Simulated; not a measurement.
Reactions of C₃H₁₀OSi (`CC(C)[SiH2]O`).

Calculated with an electronic-structure code (gas phase, PBE0-D4/def2-TZVP geometries, no zero-point term in ΔE). CCSD(T)/CBS adds triple-zeta CCSD(T) − MP2 to the extrapolated MP2 energy (def2 sets, frozen cores). This one scheme is used for every species, atoms too. For atomizations the MP2-based limit and the directly extrapolated one differ by several kJ/mol either way, and by 10 to 25 for some Ge, Se and Sn compounds, so smaller differences from it don't rank the levels. Functionals use def2-TZVPP. Open shells (•) are unrestricted, without spin–orbit coupling. Spin–orbit coupling would lower the free atoms: a little for C, O, Si. One conformer a species, not always the lowest.

| reaction | CCSD(T)/CBS(def2) (kJ/mol) |
| --- | --- |
| `CC(C)[SiH2]O` → 3 C• + 10 H• + O• + Si• | 5670 |
| `CC(C)[SiH2]O` → `[CH2]` (triplet) + `CC[SiH2]O` | ? |
| `CC(C)[SiH2]O` + H₂O → `CC(O)[SiH2]O` + CH₄ | ? |
| `CC(C)[SiH2]O` → `CC(C)O[SiH3]` | ? |
| `CC(C)[SiH2]O` + `NC[SiH3]` → `CNC[SiH3]` + `CC[SiH2]O` | 23 |
| `CC(C)[SiH2]O` → `CC(C)(O)[SiH3]` | 171 |
| `CC(C)[SiH2]O` → `COCC[SiH3]` | 211 |
| `CC(C)[SiH2]O` + H₂ → `CC(C)[SiH3]` + H₂O | 69 |
| `CC(C)[SiH2]O` → `CCO[SiH2]C` | 26 |
| `CC(C)[SiH2]O` → H₂O + `CC(C)[SiH]` | 323 |

**Question.** Fill in the missing values. (Estimate.)

**Answer.** The calculation gave: `CC(C)[SiH2]O` → `[CH2]` (triplet) + `CC[SiH2]O`: +432.9 kJ/mol; `CC(C)[SiH2]O` + H₂O → `CC(O)[SiH2]O` + CH₄: +46.4 kJ/mol; `CC(C)[SiH2]O` → `CC(C)O[SiH3]`: +60.4 kJ/mol.

Largest T1 diagnostic: 0.012, for `CC(C)[SiH]`.

Wall times of runs on species here (2 to 15 atoms): PBE0-D4/def2-TZVPP single point (15 runs), 0.05 to 4.6 s each; PBE0-D4/def2-TZVP relaxation (15 runs), 0.15 to 52 s each; CCSD(T)/def2-TZVPP single point (15 runs), 0.1 s to 17 min each; PBE0-D4/def2-TZVP vibrational analysis (15 runs), 0.15 s to 4.1 min each. They ran on 2 to 4 threads of various AMD EPYC, Arm Neoverse and Intel Xeon processors (where recorded). Some hosts were shared with other jobs. The program was a development build.
